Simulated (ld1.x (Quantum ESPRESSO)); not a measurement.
# protactinium (Pa): one change to a TM potential, before and after

ld1.x (Quantum ESPRESSO) 7.5 input, shortened:

```
&input
   title='Pa', zed=91., rel=1, dft='PBE', iswitch=3,
   config='[Rn] 5f2 6d1 7s1.5 7p0.5'
 /
 &inputp
   pseudotype=2, tm=.true., lloc=0,
   nlcc=.false.
 /
4
7P  2  1   0.50   0.00  3.90  3.90  0.0
6D  3  2   1.00   0.00  4.20  4.20  0.0
5F  4  3   2.00   0.00  1.45  1.45  0.0
7S  1  0   1.50   0.00  2.65  2.65  0.0
 &test
   configts(1)='5f2 6d1 7s1.5 7p0.5'
 /
```

All-electron outer shells of the reference configuration (PBE, scalar-relativistic, ld1.x):

```csv
shell,level (eV),outermost node (bohr),outermost maximum (bohr)
6s,-46.37,0.80,1.39
6p,-23.09,0.91,1.65
7s,-4.59,1.79,3.54
5f,-3.02,0.45,1.11
6d,-2.90,1.10,2.43
7p,-1.49,2.26,4.96
```

Change: wave 7s (bound): rc 2.65 bohr becomes 7s (bound): rc 1.60 bohr.

Cutoffs: the cutoffs (Ry, on a coarse ladder) from which the occupation-weighted sum of valence levels, in a spherical-Bessel basis at the reference potential, stays within 10 and 1 mRy of its value at 400 Ry; they do not see the model core or the augmentation charge, which bear on the density cutoff. Errors are all-electron minus pseudo energies relative to the spin-unpolarised reference configuration.

Problem. How do hardness, ghosts and transferability respond?

Solution. The potential gets harder (100 Ry and 110 Ry → 100 Ry and 140 Ry); a bound ghost appears in p, s, which as a rule spoils a file; the number of tests that count goes from 7 to 6; of the 6 tests that both files solve, the error grows in 0 and shrinks in 1 by more than 15 % and 0.3 meV (median size 8.2 → 6.9 meV); the range in which the d phases agree widens (upper end 0.7 → 3.2); the range in which the f phases agree widens (upper end 0.3 → 2.1). A smaller radius makes the pseudo-wave follow the all-electron one further in, where it bends more sharply, so more plane waves are needed.

```tsv
quantity	base	changed
cutoff, loose	100 Ry	100 Ry
cutoff, tight	110 Ry	140 Ry
loose cutoff by channel (10 mRy a level)	p 6 Ry, d 8 Ry, f 90 Ry, s 10 Ry	p 6 Ry, d 8 Ry, f 90 Ry, s 40 Ry
bound ghosts	none	s (extra level of the local part), p
tests counted (converged, no solver errors)	7 of 7	6 of 7
error for 5f2 6d1 7s2 7p0, meV [ΔE -1.52 eV]	+2.9	+2.7
error for 5f2 6d1 7s1 7p0, meV [ΔE 5.07 eV]	+7.7	+5.7
error for 5f2 6d1 7s0 7p0, meV [ΔE 16.89 eV]	+155	+174
error for 5f2 6d1.5 7s1.5 7p0, meV [ΔE -0.61 eV]	+8.6	+8.2
error for 5f2 6d1 7s0 7p2, meV [ΔE 4.83 eV]	+26	+28
error for 5f2 6d1 7s1 7p1, meV [ΔE 1.57 eV]	+2.0	+1.7
s: phases at 4.57 bohr within 0.05 rad from the reference energy up to (Ry; the scan ends near 5)	0.1	1.0
p: phases at 4.57 bohr within 0.05 rad from the reference energy up to (Ry; the scan ends near 5)	1.1	2.0
d: phases at 4.57 bohr within 0.05 rad from the reference energy up to (Ry; the scan ends near 5)	0.7	3.2
f: phases at 4.57 bohr within 0.05 rad from the reference energy up to (Ry; the scan ends near 5)	0.3	2.1
```

Changed file: Tests not counted: 5f1 6d2 7s1 7p0 (solver errors, printed error -54.1 eV). The 7s radius (1.60 bohr) lies inside the outermost node of the all-electron wave (1.79 bohr), which a nodeless pseudo-wave cannot match soundly. A true bound ghost makes a file unfit for plane-wave use even where its test errors are small: the radial tests pick states by their node count and pass the ghost by. Where a test does run into it, the solver fails or the error is huge.

Of two timed runs behind this, the shorter took 3.5 s of wall time and the longer 4.6 s, on one thread (processor not recorded).
